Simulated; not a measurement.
`[CH3][GeH2][Br]` + `FB(F)[SeH]` → `C[Se]B(F)F` + `[GeH3][Br]`  (substitution at a C–Ge bond)

Calculated with an electronic-structure code (gas phase, PBE0-D4/def2-TZVP geometries, no zero-point term in ΔE). CCSD(T)/CBS is the MP2 limit (def2-TZVPP, def2-QZVPP) plus CCSD(T) − MP2 in def2-TZVPP, frozen cores. DFT in def2-TZVPP. B3LYP here is the variant with VWN-RPA as its local correlation; programs differ in this. For Br, Ge, Se outer-core shells are correlated without core-valence functions, which leaves a few kJ/mol of doubt a bond. Scalar relativity is left out up to krypton. Each species was taken in one conformer, which may not be the lowest.

`[CH3][GeH2][Br]`:

Cartesian coordinates in Å:
```
C 0.584 0.521 0.737
Ge -0.294 -0.521 -0.646
Br -2.528 0.103 -0.689
H 0.120 0.320 1.702
H 0.495 1.583 0.512
H 1.642 0.253 0.786
H -0.277 -2.029 -0.354
H 0.258 -0.230 -2.049
```

`FB(F)[SeH]`:

```xyz
5

F    -0.582    1.270    1.209
B    -0.042    0.534    0.259
F     0.812    1.104   -0.566
Se   -0.530   -1.340    0.128
H     0.341   -1.569   -1.030
```

`C[Se]B(F)F`:

Cartesian coordinates in Å:
```
C -0.757 1.013 -0.352
Se 1.097 0.700 0.172
B 0.989 -1.209 0.443
F -0.131 -1.884 0.258
F 2.060 -1.880 0.823
H -0.840 2.077 -0.563
H -1.425 0.744 0.463
H -0.993 0.440 -1.245
```

`[GeH3][Br]`:

```xyz
5

Ge    0.074    0.017   -0.175
Br   -0.821   -0.188    1.944
H     0.070    1.508   -0.525
H    -0.819   -0.789   -1.123
H     1.496   -0.548   -0.122
```

| level | ΔE (kJ/mol) |
| --- | --- |
| r2SCAN-D4 | 40.8 |
| B97M-V | 38.8 |
| B3LYP-D4 | 38.3 |
| ωB97X-V | 39.5 |
| r2SCAN0 | 41.9 |
| LC-ωPBE | 42.1 |
| MP2/def2-TZVPP | 43.6 |
| CCSD/def2-TZVPP | 42.7 |

(1) What does CCSD(T)/CBS give? (Estimate.)

Largest T1 diagnostic among the species: 0.012.

Results:

(1) Computed: +42.8 kJ/mol. The listed levels differ from it by -2.0, -4.0, -4.5, -3.3, -0.9, -0.7, 0.8, -0.1 kJ/mol.

Leaving LDA and LC-ωPBE aside and taking each functional with its dispersion term where it has one, the values, not all of them listed here, spread over 6.4 kJ/mol, from revPBE-D4 to PBE-QIDH. From BLYP to BHLYP (50 % exact exchange), in def2-TZVPP and without D4, ΔE moves by +3.1 kJ/mol.

CCSD(T)/CBS has its own doubt, a few kJ/mol and more with outer-core shells, so smaller differences from it don't rank the levels.

Wall times of runs on species here (5 to 8 atoms): revPBE-D4/def2-TZVPP single point (4 runs), 0.6 to 1.6 s each; PBE0-D4/def2-TZVPP single point (4 runs), 0.85 to 2.3 s each; B3LYP-D4/def2-TZVPP single point (4 runs), 1.1 to 3.7 s each; wB97X-V/def2-TZVPP single point (4 runs), 2.5 to 6 s each; PBE0-D4/def2-TZVP relaxation (4 runs), 4.6 to 24 s each; PBE0-D4/def2-TZVP vibrational analysis (4 runs), 21 s to 1.8 min each. They ran on 2 to 4 threads of Arm Neoverse V1 or Arm Neoverse V2 (where recorded). Some hosts were shared with other jobs. The program was a development build.
